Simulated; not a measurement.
A made-up structure of C2H5NSi, closed shell:

```
9
angstrom
C -0.7482 0.4886 -0.9797
N 0.5113 0.7111 -1.0809
C 1.1068 0.0692 0.1225
Si -0.6422 -0.4599 0.6320
H -1.4412 0.8518 -1.7376
H 1.8240 -0.7030 -0.1636
H 0.0354 -1.6466 1.0181
H -0.9882 -1.9092 0.6220
H -1.2524 0.1465 1.8487
```

It is relaxed with PBE-D4/def2-SVP and then PBE0-D4/def2-TZVP. Atoms count as bonded within 1.22 times the sum of their covalent radii (H–H: 0.88 Å). The end point is not checked to be a true minimum.

Task: Does its bonding change? (Judge from chemistry; the calculation decides.)

Result: Computed: Yes. Formed: C3–H7; broken: Si4–H7.

Where it ends: The first stage lowers the energy by 5.24 eV in 15 steps. It ends as C₂H₅NSi (C1=NC[SiH2]1):
| atom | x (Å) | y (Å) | z (Å) |
| --- | --- | --- | --- |
| C1 | -0.7983 | 0.4198 | -0.9137 |
| N2 | 0.4426 | 0.1766 | -1.1307 |
| C3 | 0.8895 | -0.5986 | 0.0586 |
| Si4 | -0.8743 | -0.4537 | 0.7415 |
| H5 | -1.3909 | 0.9828 | -1.6337 |
| H6 | 1.6967 | -0.0798 | 0.5799 |
| H7 | 1.2563 | -1.5841 | -0.2357 |
| H8 | -1.7080 | -1.6837 | 0.8538 |
| H9 | -1.1084 | 0.3691 | 1.9615 |

For scale, one of the runs: PBE0-D4/def2-TZVP relaxation, 160 basis functions, launched by `dft run in.yaml --threads 2 --pin off --events-out ev --progress --plain --max-ram 4352MiB`. The run took about 23 s on 2 CPU threads of an Arm Neoverse V1 (shared host).
